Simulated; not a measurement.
The nuclear charge of the actinium ion Ac+ is varied continuously with 88 electrons held in [Rn] 7s2. All-electron calculation, scalar-relativistic Kohn-Sham, PBEsol, spin-polarised, spherical densities, finite nucleus; Fermi nuclear charge, rms radius 5.6697 fm. Program: a radial shooting solver on a logarithmic mesh with Libxc functionals. By the Hellmann-Feynman theorem dE/dZ = E(electron-nucleus)/Z, the electronic potential at the nucleus (averaged over a nucleus of fixed radius). The scalar-relativistic energy here is not variational (the density holds large components alone), so the two differ by a part that grows with Z.

Z = 88.5: E (hartree) -25319.1357; E(electron-nucleus)/Z (hartree) -719.632; HOMO 7s; e(HOMO) (eV) -6.120; <r> HOMO (bohr) 4.251
Z = 88.6: E (hartree) -25392.0087; E(electron-nucleus)/Z (hartree) -720.956; HOMO 7s; e(HOMO) (eV) -6.730; <r> HOMO (bohr) 4.177
Z = 88.7: E (hartree) -25465.0182; E(electron-nucleus)/Z (hartree) -722.282; HOMO 7s; e(HOMO) (eV) -7.355; <r> HOMO (bohr) 4.107
Z = 88.8: E (hartree) -25538.1641; E(electron-nucleus)/Z (hartree) -723.609; HOMO 7s; e(HOMO) (eV) -7.993; <r> HOMO (bohr) 4.041
Z = 88.9: E (hartree) -25611.4468; E(electron-nucleus)/Z (hartree) -724.937; HOMO 7s; e(HOMO) (eV) -8.645; <r> HOMO (bohr) 3.978
Z = 89: E (hartree) -25684.8663; E(electron-nucleus)/Z (hartree) -726.267; HOMO 7s; e(HOMO) (eV) -9.311; <r> HOMO (bohr) 3.919
Z = 89.1: E (hartree) -25758.4227; E(electron-nucleus)/Z (hartree) -727.598; HOMO 7s; e(HOMO) (eV) -9.989; <r> HOMO (bohr) 3.863
Z = 89.2: E (hartree) -25832.1163; E(electron-nucleus)/Z (hartree) -728.930; HOMO 7s; e(HOMO) (eV) -10.680; <r> HOMO (bohr) 3.809
Z = 89.3: E (hartree) -25905.9471; E(electron-nucleus)/Z (hartree) -730.263; HOMO 7s; e(HOMO) (eV) -11.384; <r> HOMO (bohr) 3.757
Z = 89.4: E (hartree) -25979.9153; E(electron-nucleus)/Z (hartree) -731.598; HOMO 7s; e(HOMO) (eV) -12.100; <r> HOMO (bohr) 3.708
Z = 89.5: E (hartree) -26054.0211; E(electron-nucleus)/Z (hartree) -732.934; HOMO 7s; e(HOMO) (eV) -12.828; <r> HOMO (bohr) 3.661
Z = 89.6: E (hartree) -26128.2646; E(electron-nucleus)/Z (hartree) -734.272; HOMO 7s; e(HOMO) (eV) -13.568; <r> HOMO (bohr) 3.616
Z = 89.7: E (hartree) -26202.6460; E(electron-nucleus)/Z (hartree) -735.611; HOMO 7s; e(HOMO) (eV) -14.319; <r> HOMO (bohr) 3.572
Z = 89.8: E (hartree) -26277.1654; E(electron-nucleus)/Z (hartree) -736.951; HOMO 7s; e(HOMO) (eV) -15.082; <r> HOMO (bohr) 3.531
Z = 89.9: E (hartree) -26351.8230; E(electron-nucleus)/Z (hartree) -738.293; HOMO 7s; e(HOMO) (eV) -15.856; <r> HOMO (bohr) 3.490
Z = 90: E (hartree) -26426.6190; E(electron-nucleus)/Z (hartree) -739.637; HOMO 7s; e(HOMO) (eV) -16.642; <r> HOMO (bohr) 3.451

The central difference of E at Z = 89 is -734.880 hartree, to compare with the third column; the second derivative is -13.7 hartree.

Run times: 16 timed runs behind this needed 0.24 to 0.33 s of wall time each (median 0.26 s), on one thread (processor not recorded).
